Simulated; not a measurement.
The cadmium ion Cd3+, 45 electrons, occupied as [Kr] 4d9.

Calculated with a radial shooting solver on a logarithmic mesh with Libxc functionals: scalar-relativistic Kohn-Sham, PBEsol, spin-polarised, spherical densities, finite nucleus; open shells are filled with parallel spins first (spin-orbit coupling, left out, can overturn this in heavy ions); Fermi nuclear charge, rms radius 4.6087 fm.

Energy parts (Ry):
| part | energy |
|---|---|
| total | -11179.13036 |
| kinetic | 11631.57263 |
| electron-nucleus | -26917.52224 |
| Hartree | 4408.07800 |
| exchange-correlation | -301.25875 |

Orbitals (lengths in bohr, moments of r in powers of bohr):
| orbital | occ. | eigenvalue (Ry) | <1/r> |
|---|---|---|---|
| 1s up | 1 | -1951.097 | 50.62 |
| 1s down | 1 | -1951.096 | 50.62 |
| 2s up | 1 | -291.9532 | 11.52 |
| 2s down | 1 | -291.9371 | 11.52 |
| 2p up | 3 | -262.2964 | 11.11 |
| 2p down | 3 | -262.2840 | 11.11 |
| 3s up | 1 | -56.55117 | 4.060 |
| 3s down | 1 | -56.54217 | 4.060 |
| 3p up | 3 | -46.82367 | 3.868 |
| 3p down | 3 | -46.81356 | 3.868 |
| 3d up | 5 | -31.58757 | 3.642 |
| 3d down | 5 | -31.57270 | 3.642 |
| 4s up | 1 | -10.41401 | 1.579 |
| 4s down | 1 | -10.35524 | 1.580 |
| 4p up | 3 | -7.53922 | 1.427 |
| 4p down | 3 | -7.47937 | 1.427 |
| 4d up | 5 | -3.39444 | 1.112 |
| 4d down | 4 | -3.33680 | 1.110 |
| 5s up | 0 | -2.37551 | 0.5724 |
| 5s down | 0 | -2.34761 | 0.5684 |
| 5p up | 0 | -1.77446 | 0.4836 |
| 5p down | 0 | -1.75424 | 0.4796 |

The highest occupied level is 4d down at -45.400 eV. The spin density at the nucleus is -0.8337 e/bohr^3 (1s -0.0357, 2s -0.4401, 3s 0.0832, 4s -0.4412). For comparison, the ionisation energy in NIST's Atomic Spectra Database is 51 eV (theoretical). In exact Kohn-Sham theory the highest level is minus the ionisation energy, but local and semilocal functionals leave it too shallow, through self-interaction and a potential that decays too fast; potentials with the right tail come closer. The density falls to 0.001 e/bohr^3 at r = 3.02 bohr. The electron density at the nucleus is 1.634e+05 e/bohr^3 (large components only). Summed over all electrons, <r^2> = 25.86 bohr^2, which gives a Langevin (diamagnetic) susceptibility term of -20.5 x 10^-6 cm^3/mol.

The calculation behind this took 0.25 s (wall time) on one thread (processor not recorded).
